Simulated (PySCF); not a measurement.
A GIAO shielding run with PySCF 2.14 (density fitting, non-relativistic, gas phase) on SMILES C=C[CH2][Ge@H]1[CH2][C@H](C)[CH2]1, C₇H₁₄Ge:

```
$ OMP_NUM_THREADS=1 python probes_run.py task.json out

{"job": {"kind": "nmr", "xc": "PBE0", "basis": "pcSseg-1"}, "charge": 0, "multiplicity": 1}
C      3.218055     1.281929    -0.608577
C      2.968826    -0.016043    -0.408855
C      1.961534    -0.570936     0.536764
Ge     0.320033    -1.086872    -0.427072
C     -1.291109    -1.286429     0.701243
C     -1.607716     0.207282     0.419528
C     -3.081142     0.574610     0.382225
C     -0.818960     0.451217    -0.895690
H      2.702002     2.059461    -0.035294
H      3.948593     1.613143    -1.350401
H      3.514053    -0.750573    -1.016012
H      2.343054    -1.461053     1.062238
H      1.666247     0.172316     1.294148
H      0.642999    -2.156250    -1.494433
H     -1.225468    -1.578817     1.759031
H     -2.018168    -1.947660     0.200857
H     -1.121016     0.803557     1.212886
H     -3.222299     1.645991     0.167767
H     -3.602429     0.004301    -0.404493
H     -3.576586     0.352623     1.341028
H     -0.385623     1.452894    -1.027742
H     -1.435615     0.218129    -1.779834
```

Hardware: 1 thread of an Arm Neoverse N1, shared host. The job also computes population analyses, field gradients, ring-centre shieldings.

(1) How large is the calculation?

(2) How long does it take, and how much memory does it need?

(3) And these other runs on the same molecule and hardware: GIAO shielding at wB97X-D/pcSseg-1?

Answers

(1) 88 electrons, 230 basis functions and 1261 auxiliary functions.

(2) 120 s of wall time, with 12 SCF cycles and 5 response iterations; peak memory 1.2 GiB. Times on a shared host scatter by some tens of per cent.

(3) wB97X-D/pcSseg-1: 230 functions, 120 s.
